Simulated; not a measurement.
The numbers below are computed, except where a source is named.
Ionisation ladder of nobelium, from No XLV to No LXVI. Each ion is in the ground configuration listed by NIST, and IE = E(next ion) - E(this ion). Level of theory: Dirac Kohn-Sham, relativistic LDA (MacDonald-Vosko exchange, VWN5 correlation), spin-unpolarised, spherical densities, finite nucleus; open shells fill j = l - 1/2 first; Fermi nuclear charge, rms radius 5.9 fm (estimated from 0.836 A^(1/3) + 0.57 fm) (a radial shooting solver on a logarithmic mesh with Libxc functionals).

| species | configuration | E (hartree) | IE, Delta-SCF (eV) | <r> HOMO (bohr) | IE, NIST (eV) | kind | error (eV) |
|---|---|---|---|---|---|---|---|
| No XLV | [Kr] 4d10 4f12 | -35534.5205 | 2235.4 | 0.279 | 2110 | theory | +125.4 |
| No XLVI | [Kr] 4d10 4f11 | -35452.3725 | 2315.3 | 0.276 | 2200 | theory | +115.3 |
| No XLVII | [Kr] 4d10 4f10 | -35367.2869 | 2396.3 | 0.274 | 2290 | theory | +106.3 |
| No XLVIII | [Kr] 4d10 4f9 | -35279.2257 | 2478.3 | 0.272 | 2380 | theory | +98.3 |
| No XLIX | [Kr] 4d10 4f8 | -35188.1512 | 2561.3 | 0.269 | 2470 | theory | +91.3 |
| No L | [Kr] 4d10 4f7 | -35094.0259 | 2645.3 | 0.267 | 2570 | theory | +75.3 |
| No LI | [Kr] 4d10 4f6 | -34996.8126 | 2757.7 | 0.261 | 2680 | theory | +77.7 |
| No LII | [Kr] 4d10 4f5 | -34895.4677 | 2844.9 | 0.259 | 2760 | theory | +84.9 |
| No LIII | [Kr] 4d10 4f4 | -34790.9211 | 2933.0 | 0.257 | 2860 | theory | +73.0 |
| No LIV | [Kr] 4d10 4f3 | -34683.1356 | 3022.1 | 0.255 | 2950 | theory | +72.1 |
| No LV | [Kr] 4d10 4f2 | -34572.0740 | 3112.3 | 0.253 | 3050 | theory | +62.3 |
| No LVI | [Kr] 4d10 4f1 | -34457.6995 | 3203.4 | 0.251 | 3140 | theory | +63.4 |
| No LVII | [Kr] 4d10 | -34339.9757 | 3625.0 | 0.277 | 3627 | theory | -2.0 |
| No LVIII | [Kr] 4d9 | -34206.7581 | 3708.3 | 0.276 | 3705 | theory | +3.3 |
| No LIX | [Kr] 4d8 | -34070.4812 | 3792.1 | 0.275 | 3790 | theory | +2.1 |
| No LX | [Kr] 4d7 | -33931.1239 | 3876.5 | 0.273 | 3878 | theory | -1.5 |
| No LXI | [Kr] 4d6 | -33788.6655 | 3961.4 | 0.272 | 3962 | theory | -0.6 |
| No LXII | [Kr] 4d5 | -33643.0852 | 4046.9 | 0.270 | 4045 | theory | +1.9 |
| No LXIII | [Kr] 4d4 | -33494.3629 | 4235.8 | 0.262 | 4234 | theory | +1.8 |
| No LXIV | [Kr] 4d3 | -33338.6998 | 4324.8 | 0.260 | 4320 | theory | +4.8 |
| No LXV | [Kr] 4d2 | -33179.7653 | 4414.4 | 0.259 | 4413 | theory | +1.4 |
| No LXVI | [Kr] 4d1 | -33017.5394 | 4504.5 | 0.258 | 4500 | theory | +4.5 |

Reference values: NIST Atomic Spectra Database (exp. = measured, semi-emp. = semi-empirical, theory = theoretical value adopted there). The ionisation energy per charge of the ion left behind rises most, in proportion, at No LVII ([Kr] 4d10), from 57.204 to 63.597 eV. Spin polarisation and multiplet splitting are left out, so open shells lie too high by an amount that depends on their filling.

Beside tabulated values, note that spin-unpolarised runs miss the spin-polarisation part of the exchange energy of open shells.

Cost: 23 timed runs behind this took 0.08 to 0.11 s of wall time each (median 0.1 s), on one thread (processor not recorded).
